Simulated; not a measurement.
Reaction (cleavage of the P–Zn bond): `[CH3][Zn][PH2]` + `O[SiH2]O` → `O[SiH2]OP` + `[CH3][ZnH]`

Isolated molecules relaxed with PBE0-D4/def2-TZVP; ΔE leaves out vibrations. CCSD(T)/CBS is the MP2 limit (def2-TZVPP, def2-QZVPP) plus CCSD(T) − MP2 in def2-TZVPP, frozen cores. DFT in def2-TZVPP. B3LYP here is the variant with VWN-RPA as its local correlation; programs differ in this. HSE06 is defined as in plane-wave codes. Scalar relativity is left out up to krypton. Each species was taken in one conformer, which may not be the lowest.

`[CH3][Zn][PH2]`:

```xyz
8

C    -0.533    1.619   -0.218
Zn    0.271   -0.116    0.143
P     1.264   -2.126    0.597
H    -1.171    1.930    0.613
H    -1.146    1.581   -1.121
H     0.236    2.382   -0.360
H     1.036   -2.592   -0.729
H     0.041   -2.676    1.076
```

`O[SiH2]O`:

Cartesian coordinates in Å:
```
O -0.180 0.753 1.226
Si 0.358 0.141 -0.199
O -0.592 -1.058 -0.796
H -1.013 1.226 1.223
H 0.348 1.166 -1.268
H 1.718 -0.351 0.116
H -0.639 -1.878 -0.302
```

`O[SiH2]OP`:

Z-matrix (Å, degrees):
```
Si
O 1 1.648
O 1 1.637 2 112.6
H 1 1.473 2 105.8 3 -116.5
H 1 1.486 2 108.4 3 121.7
P 2 1.646 1 125.8 3 -64.8
H 3 0.958 1 118.2 2 82.2
H 6 1.424 2 98.7 1 -134.0
H 6 1.424 2 98.7 1 132.4
```

`[CH3][ZnH]`:

```xyz
6

C    -0.306    0.070    0.635
Zn    0.532   -0.122   -1.106
H    -1.310    0.493    0.543
H    -0.394   -0.897    1.137
H     0.278    0.730    1.281
H     1.199   -0.274   -2.491
```

| level | ΔE (kJ/mol) | difference from CCSD(T)/CBS |
| --- | --- | --- |
| LDA (SPW92) | 78.1 | 3.1 |
| PBE-D4 | 78.6 | 3.6 |
| revPBE-D4 | 74.2 | -0.8 |
| BLYP-D4 | 62.8 | -12.2 |
| r2SCAN-D4 | 73.8 | -1.2 |
| B97M-V | 64.5 | -10.5 |
| PBE0-D4 | 77.7 | 2.7 |
| B3LYP-D4 | 63.4 | -11.6 |
| r2SCANh-D4 | 74.2 | -0.8 |
| r2SCAN0-D4 | 74.6 | -0.4 |
| HSE06-D4 | 78.1 | 3.1 |
| BHLYP-D4 | 59.9 | -15.1 |
| CAM-B3LYP-D4 | 58.8 | -16.2 |
| ωB97M-V | 65.5 | -9.5 |
| B2PLYP | 68.5 | -6.5 |
| PBE | 81.7 | 6.7 |
| BLYP | 69.4 | -5.6 |
| r2SCAN | 74.6 | -0.4 |
| PBE0 | 80.4 | 5.4 |
| B3LYP | 68.3 | -6.7 |
| r2SCANh | 75.0 | 0.0 |
| r2SCAN0 | 75.5 | 0.5 |
| HSE06 | 80.6 | 5.6 |
| BHLYP | 63.6 | -11.4 |
| CAM-B3LYP | 61.5 | -13.5 |
| LC-ωPBE | 70.5 | -4.5 |
| RPA@PBE/def2-TZVPP | 58.4 | -16.6 |
| HF/def2-SVP | 69.1 | -5.9 |
| MP2/def2-SVP | 79.4 | 4.4 |
| CCSD/def2-SVP | 75.8 | 0.8 |
| CCSD(T)/def2-SVP | 75.8 | 0.8 |
| HF/def2-TZVPP | 54.0 | -21.0 |
| MP2/def2-TZVPP | 73.2 | -1.8 |
| SCS-MP2/def2-TZVPP | 63.8 | -11.2 |
| CCSD/def2-TZVPP | 67.5 | -7.5 |
| HF/def2-QZVPP | 52.1 | -22.9 |
| MP2/def2-QZVPP | 75.6 | 0.6 |
| SCS-MP2/def2-QZVPP | 66.3 | -8.7 |
| HF/CBS(def2) | 51.8 | -23.2 |
| MP2/CBS(def2) | 78.6 | 3.6 |
| CCSD(T)/CBS | 75.0 | 0 |

Largest T1 diagnostic among the species: 0.014.

The D4 term adds −5.0 kJ/mol with B3LYP and −2.7 kJ/mol with PBE0; it sums over pairs of atoms, weighted by their polarisabilities, and B3LYP, whose exchange is more repulsive, gets the larger term. In def2-TZVPP, CCSD(T) changes the Hartree–Fock value by +15.6 kJ/mol (the triples alone add +2.1 kJ/mol) and MP2 by +19.2 kJ/mol. From BLYP to BHLYP (50 % exact exchange), in def2-TZVPP and without D4, ΔE moves by −5.8 kJ/mol.

Wall-clock times of runs on species here (6 to 9 atoms): BLYP-D4/def2-TZVPP single point (4 runs), 0.8 to 3.1 s each; LC-wPBE/def2-TZVPP single point (4 runs), 0.9 to 3.5 s each; CAM-B3LYP-D4/def2-TZVPP single point (4 runs), 1.1 to 4.9 s each; r2SCANh-D4/def2-TZVPP single point (4 runs), 1.8 to 7.5 s each; MP2/def2-QZVPP single point (2 runs), 4.9 to 23 s each; PBE0-D4/def2-TZVP vibrational analysis (4 runs), 20 s to 2.2 min each. They ran on 2 to 4 threads of Arm Neoverse V1 or Arm Neoverse V2. The hosts were shared, so the times are rough. The program was a development build.
